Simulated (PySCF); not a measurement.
The vertical singlet excitations below were computed for one of the candidates. Computed with TDDFT CAM-B3LYP/def2-SVPD, vertical, gas phase, core orbitals frozen in the response in PySCF. Geometries: GFN2-xTB, one conformer each.

| state | ν̃ (cm⁻¹) | f | main configurations (H = HOMO, L = LUMO) |
| --- | --- | --- | --- |
| S1 | 33770 | 0.023 | H→L (35%), H→L+1 (35%), H-2→L (22%) |
| S2 | 35850 | 0.016 | H-1→L (98%) |
| S3 | 37650 | 0.061 | H→L (53%), H→L+1 (28%), H-2→L (14%) |
| S4 | 37770 | 0.0038 | H-1→L+1 (98%) |
| S5 | 43950 | 0.0023 | H-3→L (96%) |
| S6 | 44920 | 0.386 | H-2→L (57%), H→L+1 (33%) |
| S7 | 45300 | 0.231 | H-2→L+1 (83%), H→L (8%) |
| S8 | 46330 | 0.0060 | H-3→L+1 (97%) |

Orbital energies (eV): HOMO-3 -10.00, HOMO-2 -9.01, HOMO-1 -8.92, HOMO -8.27, LUMO -1.10, LUMO+1 -0.75, LUMO+2 1.18.

Question: Which structure fits?
A. `CC[C@@](C)(F)C(=O)F`
B. `Fc1pcpcc1C`
C. `CNP1(=N)C=CC=C1`
D. `C#CC1=C(F)N(C)CC1`

Answer: B. Its S1 lies at 4.19 eV; the nearest of the others has S1 at 3.46 eV. S1 is HOMO→LUMO (35%), HOMO→LUMO+1 (35%), HOMO-2→LUMO (22%). Löwdin shares by element: HOMO carbon 37% or more, phosphorus 36% (atoms not listed hold the other 27%); LUMO phosphorus 40%, carbon 35% or more (atoms not listed hold the other 25%). At the same level the other candidates give, for their lowest levels:
- `C#CC1=C(F)N(C)CC1`: 4.92 eV (f 0.288); 5.24 eV (f 0.115); 5.43 eV (f 0.051); 5.93 eV (f 0.002); 6.04 eV (f 0.023); T1 3.22 eV; HOMO -6.74, LUMO 0.90 eV
- `CC[C@@](C)(F)C(=O)F`: 5.98 eV (f 0.003); 8.11 eV (f 0.046); 8.37 eV (f 0.013); 8.76 eV (f 0.016); 9.01 eV (f 0.004); T1 5.41 eV; HOMO -10.63, LUMO 0.31 eV
- `CNP1(=N)C=CC=C1`: 3.46 eV (f 0.000); 4.56 eV (f 0.043); 5.04 eV (f 0.047); 5.13 eV (f 0.030); 6.37 eV (f 0.029); T1 2.54 eV; HOMO -7.66, LUMO -0.84 eV
Triplets come from the Tamm–Dancoff approximation.

Cost: 4 timed runs behind this (TDDFT CAM-B3LYP/def2-SVPD; inputs of 13 to 17 atoms) took 42 to 68 s of wall time each, on one thread of various Arm Neoverse and Intel Xeon processors. The hosts were shared with other jobs, which can slow a run.
